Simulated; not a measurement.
Input (CAM-B3LYP/def2-TZVPD):

Input:
```yaml
crystal:
  periodic: [false, false, false]
  atoms:
    - {symbol: Be, position_ang: [-0.90991514, -0.52635867, -0.69382244]}
    - {symbol: C, position_ang: [0.30786388, 0.17809004, 0.23475032]}
    - {symbol: H, position_ang: [0.86726306, -0.57499595, 0.80022571]}
    - {symbol: H, position_ang: [-0.10131557, 0.89286335, 0.95689965]}
    - {symbol: H, position_ang: [1.02652982, 0.71902706, -0.39033749]}
basis:
  gaussian:
    orbitals: def2-TZVPD
hamiltonian:
  xc: {name: CAM-B3LYP}
total_charge: -1
```

End of the output:

```
integrals: 0.01 GiB planned
484 factors; their error is unknown
integrals: 0.05 GiB planned
255 factors; integrals over basis functions are off by at most 2.0e-5 eV
mean field: 0.21 GiB planned
mean field evaluation 1: about -1484.5712 eV, gradient 1.5e1 eV
mean field evaluation 2: about -1484.8548 eV, gradient 1.2e1 eV
mean field evaluation 4: about -1485.2052 eV, gradient 2.9e-1 eV
mean field evaluation 8: about -1485.1953 eV, gradient 2.4e-1 eV
mean field evaluation 16: about -1485.1954 eV, gradient 3.3e-5 eV
mean field -1485.19537711 eV, -54.5799234073 hartree, gradient 3.3e-5 eV, S^2 0.000000; 0 other end points of the search recorded, 0 dependent functions left out
reference -1485.19547519 eV, -54.5799270117 hartree; 7, 7 occupied and 79, 79 virtual orbitals, 484 factors
Total energy: -1485.19547519 eV, -54.5799270117 hartree
```

This state (charge -1, singlet) is run at the relaxed geometry of the species with charge 0 and multiplicity 2.
